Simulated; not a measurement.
C₂H₉AlSi, SMILES `[CH3][AlH][SiH2]C`. Total charge 0; spin multiplicity 1.

Cartesian coordinates in Å:
```
C 1.165 2.076 0.038
Al 1.359 0.296 -0.749
Si -0.298 -1.487 -0.373
C -1.736 -0.980 0.736
H 1.165 2.844 -0.743
H 0.255 2.197 0.630
H 2.020 2.301 0.685
H 2.637 0.009 -1.659
H 0.373 -2.684 0.223
H -0.844 -1.953 -1.686
H -2.278 -0.135 0.306
H -1.377 -0.679 1.723
H -2.440 -1.804 0.868
```

Q: List the harmonic frequencies (cm⁻¹, unscaled) at PBE0-D4/def2-TZVP. (Estimate.)

A: the program gave: 20, 29, 77, 153, 203, 310, 358, 406, 533, 571, 643, 645, 671, 702, 754, 878, 888, 926, 1213, 1273, 1435, 1441, 1452, 1455, 1886, 2167, 2169, 3030, 3051, 3100, 3130, 3135, 3137.

Q: Is this a minimum?

A: Yes, all 33 modes are real.

Q: Give the ideal-gas thermochemistry at 298.15 K and 1 bar (rigid rotor, harmonic oscillator; point group Cs, symmetry number 1).

A: Zero-point energy 250.3 kJ/mol; H(298) − E = 276.0 kJ/mol; entropy 394.7 J/(mol·K), of which translation 164.7, rotation 113.2, vibration 116.9; G(298) − E = 158.3 kJ/mol. Modes under 100 cm⁻¹ are hindered rotations or soft bends, so the harmonic entropy is rough.

Wall times of runs on this molecule (13 atoms): PBE0-D4/def2-TZVP relaxation, 14 s; PBE0-D4/def2-TZVP vibrational analysis, 2.6 min. They ran on 4 threads of Arm Neoverse V1 (where recorded). Some hosts were shared, and the program was a development build.
